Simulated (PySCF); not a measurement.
## The 10-electron isoelectronic series, spin-free X2C

Calculated with PySCF 2.14 from differences of total energies of unrestricted determinants, without spin-orbit coupling. Each ion has its own even-tempered basis scaled to its charge (18s13p5d5f4g for the first); frozen: nothing. Ionisation energies in eV, correlation energies of the ion in mhartree.

```csv
ion,configuration,UHF,LDA,PBE,PBE0,r2SCAN,MP2 (all electrons),E_corr MP2,"NIST (with spin-orbit, Breit and QED)"
Pu(84+),[Ne] (1S),27755.8,27745.7,27748.9,27751.2,27757.6,27757.9,-534.2,26480 ± 200 (t)
Am(85+),[Ne] (1S),28441.4,28431.1,28434.4,28436.6,28443.1,28443.5,-538.7,27110 ± 220 (t)
Cm(86+),[Ne] (1S),29137.1,29126.7,29130.1,29132.3,29138.9,29139.3,-543.5,27740 ± 240 (t)
Bk(87+),[Ne] (1S),29843.1,29832.6,29836.1,29838.3,29845.0,29845.3,-548.4,28380 ± 250 (t)
Cf(88+),[Ne] (1S),30559.6,30548.9,30552.4,30554.7,30561.5,30561.8,-553.5,29000 ± 300 (t)
Es(89+),[Ne] (1S),31286.6,31275.7,31279.4,31281.7,31288.6,31288.8,-558.8,29700 ± 300 (t)
Fm(90+),[Ne] (1S),32024.2,32013.1,32016.9,32019.2,32026.2,32026.4,-564.3,30300 ± 300 (t)
Md(91+),[Ne] (1S),32772.7,32761.5,32765.3,32767.7,32774.8,32774.9,-570.0,31000 ± 300 (t)
No(92+),[Ne] (1S),33531.9,33520.5,33524.5,33526.8,33534.0,33534.1,-575.9,31700 ± 400 (t)
Lr(93+),[Ne] (1S),34301.8,34290.4,34294.4,34296.8,34304.1,34304.1,-582.0,32400 ± 400 (t)
```

Each ion has its own basis, so a series isn't perfectly smooth.

NIST values marked (s) are semi-empirical, (t) theoretical. Open shells are high-spin determinants of the terms that Hund's rules give.

Spin-orbit coupling of the open shells is absent from the calculated values and included in NIST's; it grows fast with Z.

At high Z the X2C-1e correlation energies are inflated by the missing two-electron picture change in the 1s pairs.
